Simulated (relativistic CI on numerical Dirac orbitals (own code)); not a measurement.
## Ds²⁶⁺: computed level list

Calculated at this level of theory: Dirac-Coulomb-Breit CI, separate exchange-only KLI orbitals for each configuration, model QED (radiative potential, 1s self-energy scaled to tabulated hydrogen-like ionisation energies), unscaled Slater integrals (own radial code, finite nucleus).

Configuration list (outside the closed core [Xe] 4f14): 5d10 5f4 6s2, 5d10 5f5 6s, 5d10 5f4 6s 6p, 5d10 5f3 6s2 6p, 5d10 5f3 6s2 5g, 5d9 5f5 6s2, 5d10 5f3 6s2 6d, 5d10 5f3 6s2 7s, 5d10 5f3 6s2 7d, 5d10 5f2 6s2 6p2, 5d10 5f2 6s 6p3, 5d10 5f 6s2 6p3, 5d10 5f 6s2 5g 6p2, 5d10 5f 6s2 6p2 6d. Double excitations out of closed p, d and f shells are left out; levels of such configurations are missing from the list, as are those of other unlisted configurations, and high levels can miss mixing partners.

The lowest level is 5d10 5f4 6s2 5I_4, with 49 % of that term; Hund's rules for 5d10 5f4 6s2 give 5I with J = 4, in agreement.

```tsv
No.	Configuration	Term	J	E (cm⁻¹)	%	Next component (%)	Landé g
1	5d10 5f4 6s2	5I	4	0.0	49	35 3H	0.740
2	5d10 5f5 6s	5G°	2	17707.9	38	35 7H°	0.358
3	5d10 5f4 6s2	3F	2	22147.0	35	18 3D	0.866
4	5d10 5f5 6s	5G°	3	27972.2	24	22 7H°	0.992
5	5d10 5f4 6s2	5I	5	42041.0	75	21 3H	0.934
6	5d10 5f4 6s2	5I	4	56487.5	30	22 3G	0.969
7	5d10 5f5 6s	7H°	4	58613.2	51	25 5G°	1.107
8	5d10 5f4 6s2	5F	1	59334.5	64	31 3D	0.228
9	5d10 5f5 6s	7H°	3	60131.0	42	8 5D°	1.049
10	5d10 5f4 6s2	5I	6	60436.7	44	36 3K	0.987
11	5d10 5f5 6s	7F°	2	60719.0	32	20 5F°	1.088
12	5d10 5f5 6s	7F°	1	63347.4	49	23 5F°	1.112
13	5d10 5f4 6s2	3G	3	66196.0	40	32 5F	0.998
14	5d10 5f4 6s2	3K	7	66304.5	37	33 3L	1.003
15	5d10 5f5 6s	7F°	0	66591.2	59	29 5D°	
16	5d10 5f4 6s2	3P	0	67348.3	55	35 5D	
17	5d10 5f4 6s2	5G	2	67681.2	43	15 3F	0.742
18	5d10 5f4 6s2	3M	8	69957.0	29	24 1L	1.014
19	5d10 5f4 6s2	5G	3	70046.6	44	26 3F	1.035
20	5d10 5f4 6s2	3P	2	74982.0	31	27 5S	1.388
21	5d10 5f5 6s	7H°	5	75345.5	50	12 5I°	1.137
22	5d10 5f5 6s	5H°	3	80051.2	30	28 3G°	0.930
23	5d10 5f4 6s2	3G	5	83376.7	27	21 3I	1.082
24	5d10 5f5 6s	7F°	4	83446.0	32	17 5F°	1.256
25	5d10 5f5 6s	7H°	6	83569.9	31	23 5I°	1.122
26	5d10 5f5 6s	5M°	7	84840.3	19	17 3L°	0.992
27	5d10 5f5 6s	3F°	2	85165.6	28	18 7H°	0.832
28	5d10 5f5 6s	3K°	8	87207.1	22	21 5I°	1.114
29	5d10 5f5 6s	5F°	1	90705.1	53	19 3D°	0.505
30	5d10 5f4 6s2	5F	4	94140.8	26	22 3F	1.157
31	5d10 5f5 6s	5I°	4	94656.9	24	21 3H°	0.912
32	5d10 5f5 6s	7F°	5	95521.6	27	14 5F°	1.220
33	5d10 5f5 6s	5M°	7	96240.8	19	18 3L°	1.044
34	5d10 5f5 6s	5P°	3	98414.6	18	13 7F°	1.292
35	5d10 5f4 6s2	5I	6	98648.6	48	39 3K	0.985
36	5d10 5f5 6s	5K°	5	100138.6	24	18 3I°	0.978
37	5d10 5f5 6s	5L°	6	101133.1	29	21 3K°	0.957
38	5d10 5f4 6s2	5D	1	104854.6	67	33 3P	1.497
39	5d10 5f4 6s2	5I	7	107737.2	53	38 3L	1.047
40	5d10 5f5 6s	5G°	6	108282.0	28	22 7F°	1.263
41	5d10 5f4 6s2	5G	4	109013.3	25	19 3F	1.130
42	5d10 5f5 6s	7P°	2	111712.2	33	29 5P°	1.786
43	5d10 5f5 6s	3F°	3	111933.7	15	14 5H°	1.134
44	5d10 5f4 6s2	3M	8	113578.5	39	35 5I	1.072
45	5d10 5f4 6s2	3H	4	115885.3	29	25 5G	1.004
```

Energies count from the lowest computed level; ° marks odd parity.

The mean weight of the leading LS term, summed over parents, in these 45 levels is 37 %, and that of the leading jj configuration (from the same eigenvectors) 81 %, so jj coupling describes them better and the LS labels are nominal.

At this charge transitions that keep the count of f electrons are usually good to a few per cent. Terms inside the open d or f shell come out 10 to 20 % too wide with unscaled integrals. Levels that differ in their count of f electrons can be misplaced by several ten thousand cm⁻¹, since the correlation energy of f electrons is missing or only estimated; rates across such gaps can be off by orders of magnitude.

LS names give the leading component of a level, which can be under half, so a name can repeat, a term be missing and a line seem to break the LS rules.

Run time: the run behind this needed 8 s of wall time on one thread of Arm Neoverse V2. The host was shared, so the time is rough.
